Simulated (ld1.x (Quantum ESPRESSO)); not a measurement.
## Plane-wave convergence, RRKJ potential for thorium (Th)

Th, norm-conserving RRKJ (Kleinman–Bylander form), made with ld1.x (Quantum ESPRESSO) 7.5 (PBE, scalar-relativistic). Core [Xe] 4f14 5d10 6s2, reference 5f1 6p6 6d1 7s2 7p0. Waves: 6p (bound): rc 2.55 bohr; 6d (bound): rc 3.75 bohr; 5f (bound): rc 1.70 bohr; 7s (bound): rc 2.65 bohr. Local part: the s channel. Core correction: a·sin(br)/r model core inside 1.40 bohr. rho0 = 0.01.

The pseudo-atom Hamiltonian at the reference potential is diagonalised in spherical Bessel functions j_l(qr) that vanish at 20 bohr, with q² up to the cutoff. All-electron valence levels (Ry): 6p -1.5743, 7p -0.0868, 6d -0.1739, 5f -0.0928, 7s -0.2999.

Problem. How do the lowest levels (Ry) of each channel move with the cutoff, and are there ghosts?

Solution.

```csv
cutoff (Ry),p #1,p #2,d #1,f #1,f #2,s #1,s #2,Σ f·Δε (mRy)
8,-1.5387,-0.0753,-0.1731,0.0906,0.1966,-0.2893,0.0009,418.7
12,-1.5482,-0.0760,-0.1739,0.0906,0.1966,-0.2979,-0.0028,343.5
15,-1.5645,-0.0762,-0.1739,0.0905,0.1964,-0.2981,-0.0036,245.4
21,-1.5736,-0.0763,-0.1739,0.0905,0.1957,-0.2981,-0.0043,191.0
25,-1.5741,-0.0763,-0.1739,0.0903,0.1945,-0.2984,-0.0046,187.2
35,-1.5742,-0.0763,-0.1739,0.0891,0.1718,-0.2995,-0.0050,182.9
45,-1.5743,-0.0763,-0.1739,-0.0114,0.0925,-0.2996,-0.0051,82.1
50,-1.5743,-0.0763,-0.1739,-0.0529,0.0920,-0.2998,-0.0051,40.2
60,-1.5743,-0.0763,-0.1739,-0.0866,0.0918,-0.2998,-0.0051,6.4
70,-1.5743,-0.0763,-0.1739,-0.0925,0.0917,-0.2998,-0.0051,0.5
90,-1.5743,-0.0763,-0.1739,-0.0928,0.0917,-0.2998,-0.0051,0.1
400,-1.5743,-0.0763,-0.1739,-0.0929,0.0917,-0.2999,-0.0051,0.0
```

Result: no extra level below or beside the all-electron valence levels (p, d, f, s tested); 10 mRy is reached at 60 Ry and 1 mRy at 70 Ry.

Its largest configuration-test error is -588 meV.

Timing: the run behind this needed 2 s on one thread (processor not recorded).
